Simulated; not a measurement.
Reactions of C3H8BCl, SMILES `BC(Cl)CC`.

Program: an electronic-structure code. Geometries: PBE0-D4/def2-TZVP. ΔE: electronic, gas phase. CCSD(T)/CBS is the MP2 limit (def2-TZVPP, def2-QZVPP) plus CCSD(T) − MP2 in def2-TZVPP, frozen cores. This one scheme is used for every species, atoms too. Functionals use def2-TZVPP. No spin–orbit coupling; open shells (•) take unrestricted orbitals. Spin–orbit coupling would lower the free atoms: a little for B, C, Cl. For Se outer-core shells are correlated without core-valence functions, so the limit isn't a true one: a few kJ/mol of doubt a bond, and 10 to 20 or more in all where bonds break to atoms. Scalar relativity is left out up to krypton. Each species was taken in one conformer, which may not be the lowest. Close contacts that the SMILES don't draw, and that count in the energies: Cl···B 2.13 Å in `BC(Cl)CC`; H···Al 1.99 Å in `B[NH][AlH][Cl]`; O···B 1.67 Å in `BC(O)CC`; Cl···B 2.13 Å in `BC(C)Cl`.

| reaction | B2PLYP (kJ/mol) | MP2/CBS(def2) (kJ/mol) |
| --- | --- | --- |
| `BC(Cl)CC` + H₂Se → `CC[SeH]` + `BCCl` | 21 | 27 |
| `BC(Cl)CC` + `BNC` → `BN(B)C` + `CCCCl` | -86 | -85 |
| `BC(Cl)CC` + `C[NH][AlH][Cl]` → `B[NH][AlH][Cl]` + `CCC(C)Cl` | -158 | -166 |
| `BC(Cl)CC` + H₂O → `BC(O)CC` + HCl | 32 | 45 |
| `BC(Cl)CC` + `CC([SiH3])[SiH2]F` → `BC([SiH3])[SiH2]F` + `CCC(C)Cl` | -43 | -47 |
| `BC(Cl)CC` + `CC(N)F` → `BNC(C)F` + `CCCCl` | -131 | -124 |
| `BC(Cl)CC` + H₂ → `CCCCl` + BH₃ | -6 | 7 |
| `BC(Cl)CC` → B• + 3 C• + Cl• + 8 H• | 4807 | 4904 |
| `BC(Cl)CC` + `BCBF` → `BCB(B)F` + `CCCCl` | 38 | 48 |
| `BC(Cl)CC` → `BC(C)Cl` + `[CH2]` (triplet) | 425 | 450 |

Give the CCSD(T)/CBS values in the same order. (Best estimate.)

Computed: 26, -85, -165, 38, -46, -127, 0, 4843, 39, 437 kJ/mol.

Largest T1 diagnostic: 0.014, for B•.

Wall-clock times of runs on species here (2 to 14 atoms): PBE0-D4/def2-TZVPP single point (23 runs), 0.05 to 6.5 s each on 2 to 4 threads; PBE0-D4/def2-TZVP relaxation (23 runs), 0.15 to 91 s each on 2 to 4 threads; MP2/def2-QZVPP single point (16 runs), 4.6 to 50 s each on 2 to 4 threads; CCSD(T)/def2-TZVPP single point (23 runs), 0.1 s to 17 min each on 2 to 4 threads, plus one NVIDIA H100 GPU for one of the runs. They ran on various AMD EPYC, Arm Neoverse and Intel Xeon processors (where recorded). Some hosts and some GPUs were shared, and the program was a development build.
